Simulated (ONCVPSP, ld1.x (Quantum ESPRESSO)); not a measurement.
Hardness and transferability of assorted potentials

Generated with ld1.x 7.5 (TM, RRKJ, ultrasoft, PAW), atompaw 4.2 or ONCVPSP 4.0.1. The cutoff is in Ry: for ld1.x and atompaw files where the sum of valence levels is converged to 10 mRy in a Bessel basis, for ONCV files where the hardest occupied wave has 1 mHa per electron of residual kinetic energy. The error is the largest all-electron minus pseudo excitation energy over each file’s own four to seven test configurations (ionisations up to +4, promotions, holes and added fractions of an electron), all of which were solved. The labels leave out finer settings (local radius, basis sizes, second energies), which also bear on the numbers. Spin-polarised tests are not counted. The rows are a selection from randomly drawn settings: files with unsolved tests, undetermined cutoffs or missed reference levels are left out.

A true bound ghost makes a file unfit for plane-wave use even where its test errors are small: the radial tests pick states by their node count and pass the ghost by.

| element | potential | cutoff (Ry) | largest error (meV) | bound ghosts |
| --- | --- | --- | --- | --- |
| C | ONCV, LDA (Perdew-Wang 92), scalar-relativistic, rc 1.35/2.80/2.85 (spd), local s, core correction no, reference 2s2 2p2, qcut 6.2/5/3.8, projectors 0/3/1 | 31 | +1984 | none |
| Nb | ONCV, LDA (Perdew-Wang 92), scalar-relativistic, rc 2.00/2.35/2.00 (spd), local d, core correction yes, reference 4s2 4p6 4d4 5s0.75 5p0.25, qcut 5.2/4.9/7, projectors 2/3/0 | 31 | -3.3 | none |
| Sn | ONCV, PBE, fully relativistic, rc 1.50/1.15/1.15 (spd), local smoothed, core correction yes, reference 4s2 4p6 4d10 5s2, qcut 7.8/13.2/8.1, projectors 2/1/1 | 161 | +170 | none |
| Sb | ONCV, LDA (Perdew-Zunger), non-relativistic, rc 1.70/2.55/1.20 (spd), local smoothed, core correction yes, reference 4d10 5s2 5p3, qcut 3.9/3.9/11.2, projectors 2/2/2 | 166 | +1.2 | s, p |
| La | ONCV, PBEsol, fully relativistic, rc 2.75/2.30/3.45/3.60 (spdf), local smoothed, core correction yes, reference 5s2 5p6 5d1 6s2, qcut 4.1/5/5.5/2.8, projectors 2/1/1/1 | 18 | +2256 | none |
| Pt | TM semilocal, PBE, scalar-relativistic, rc 2.45/3.45/2.00/2.70 (spdf), local p, core correction yes, reference 5d9 6s1 6p0 | 40 | -169 | none |
| At | ONCV, PBE, scalar-relativistic, rc 1.50/1.20/1.10 (spd), local smoothed, core correction yes, reference 5s2 5p6 5d10 6s1.75 6p5.25, qcut 7.4/13.2/9.6, projectors 2/2/2 | 127 | -24 | none |

(1) Fill in the row for B: ONCV, PBE, scalar-relativistic, rc 1.40/3.25 (sp), local smoothed, core correction no, reference 2s2 2p1, qcut 4/5.2, projectors 2/2.

(2) Fill in the row for Ba: ONCV, PBEsol, scalar-relativistic, rc 2.90/2.60/2.85 (spd), local smoothed, core correction no, reference 5s2 5p6 6s1.75, qcut 5.3/6.4/3, projectors 2/1/2.

Answers

(1) cutoff 44 Ry, largest error +278 meV, bound ghosts: none.

(2) cutoff 20 Ry, largest error -4.3 meV, bound ghosts: none.

Time and hardware: 9 timed runs behind this took 2 to 6.2 s of wall time each (median 3.9 s), on one thread (processor not recorded).
